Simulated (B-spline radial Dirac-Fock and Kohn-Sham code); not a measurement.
Z = 108 (hassium), transition energy 1790 keV. Calculated with an atomic code on a B-spline grid, using a Dirac-Hartree-Slater potential of the neutral atom with a Latter tail (no hole, which puts coefficients of high multipoles low close above an edge), finite nucleus with surface currents. Subshells that would emit electrons below 1 keV are left out, and so is internal pair formation.

**Question.** A pure transition shows α(K) = 0.0147, L1/L2 = 1.70 and L1/L3 = 45.6. What is its multipolarity?
A. E3
B. M3
C. M2
D. M1
E. M4
F. E1
G. E2
H. E4

**Answer.** A. For comparison, α(K), L1/L2, L1/L3 are E1 0.00219, 6.55, 30.8; E2 0.00709, 2.65, 44.3; E4 0.0246, 1.30, 38.6; M1 0.0232, 5.12, 400; M2 0.0512, 4.70, 197; M3 0.0732, 3.83, 60.1; M4 0.0995, 3.20, 25.3.

Run: 7.7 s of CPU time on 1 thread of AMD EPYC 9R45 (shared host), peak memory 1.3 GiB.
